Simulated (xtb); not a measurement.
FK, singlet, from a rough starting geometry (GFN-xTB shapes and energies of metal compounds can be far from the true ones).

xtb was given this input:
```
$ xtb mol.xyz --gfn 2 --opt vtight --json

# file mol.xyz
2

K     -0.53628424    -0.45433896    -0.74030674
F      0.56602905     0.42827781     0.75526663
```

### Question
What dipole moment does GFN2-xTB run with xtb give?

### Answer
8.01 D

### Question
Estimate the total energy at the end of the optimisation that GFN2-xTB returns for this input.

### Answer
-4.9773 Eh

### Question
What HOMO-LUMO gap does GFN2-xTB give?

### Answer
1.16 eV
